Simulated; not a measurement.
Sm14+, configuration [Kr] 4d(3/2: 4, 5/2: 5) 4f(5/2: 1, 7/2: 0) 5s2 (not the ground configuration). All-electron calculation, Dirac Kohn-Sham, PBE, spin-unpolarised, spherical densities, finite nucleus; Fermi nuclear charge, rms radius 5.0819 fm. Program: a radial shooting solver on a logarithmic mesh with Libxc functionals.

Unscreened Slater integrals over Kohn-Sham orbitals (hartree). Large and small components are both included. Empty in this configuration: 4f7/2.

\begin{tabular}{lr}
integral & value \\ \hline
F0(5s1/2,5s1/2) & 0.79176 \\
F0(5s1/2,4f5/2) & 0.93576 \\
G3(5s1/2,4f5/2) & 0.13256 \\
F0(5s1/2,4d5/2) & 0.94721 \\
G2(5s1/2,4d5/2) & 0.11251 \\
F0(5s1/2,4d3/2) & 0.94950 \\
G2(5s1/2,4d3/2) & 0.10966 \\
F0(5s1/2,4f7/2) & 0.93477 \\
G3(5s1/2,4f7/2) & 0.13371 \\
F0(4f5/2,4f5/2) & 1.3623 \\
F2(4f5/2,4f5/2) & 0.69649 \\
F4(4f5/2,4f5/2) & 0.44829 \\
F0(4f5/2,4d5/2) & 1.3870 \\
F2(4f5/2,4d5/2) & 0.69739 \\
F4(4f5/2,4d5/2) & 0.45417 \\
G1(4f5/2,4d5/2) & 0.79956 \\
G3(4f5/2,4d5/2) & 0.52062 \\
G5(4f5/2,4d5/2) & 0.37363 \\
F0(4f5/2,4d3/2) & 1.3955 \\
F2(4f5/2,4d3/2) & 0.70193 \\
G1(4f5/2,4d3/2) & 0.80976 \\
G3(4f5/2,4d3/2) & 0.52611 \\
F0(4f5/2,4f7/2) & 1.3589 \\
F2(4f5/2,4f7/2) & 0.69510 \\
F4(4f5/2,4f7/2) & 0.44748 \\
G2(4f5/2,4f7/2) & 0.69330 \\
G4(4f5/2,4f7/2) & 0.44637 \\
G6(4f5/2,4f7/2) & 0.32462 \\
F0(4d5/2,4d5/2) & 1.4270 \\
F2(4d5/2,4d5/2) & 0.73121 \\
F4(4d5/2,4d5/2) & 0.49310 \\
F0(4d5/2,4d3/2) & 1.4359 \\
F2(4d5/2,4d3/2) & 0.73514 \\
G2(4d5/2,4d3/2) & 0.73363 \\
G4(4d5/2,4d3/2) & 0.49476 \\
F0(4d5/2,4f7/2) & 1.3835 \\
F2(4d5/2,4f7/2) & 0.69634 \\
F4(4d5/2,4f7/2) & 0.45370 \\
G1(4d5/2,4f7/2) & 0.80036 \\
G3(4d5/2,4f7/2) & 0.52105 \\
G5(4d5/2,4f7/2) & 0.37391 \\
F0(4d3/2,4d3/2) & 1.4450 \\
F2(4d3/2,4d3/2) & 0.73945 \\
F0(4d3/2,4f7/2) & 1.3919 \\
F2(4d3/2,4f7/2) & 0.70078 \\
G3(4d3/2,4f7/2) & 0.52487 \\
G5(4d3/2,4f7/2) & 0.37632 \\
F0(4f7/2,4f7/2) & 1.3555 \\
F2(4f7/2,4f7/2) & 0.69375 \\
F4(4f7/2,4f7/2) & 0.44669 \\
F6(4f7/2,4f7/2) & 0.32486 \\
\end{tabular}

Run time: the calculation behind this took 0.17 s on one thread (processor not recorded).
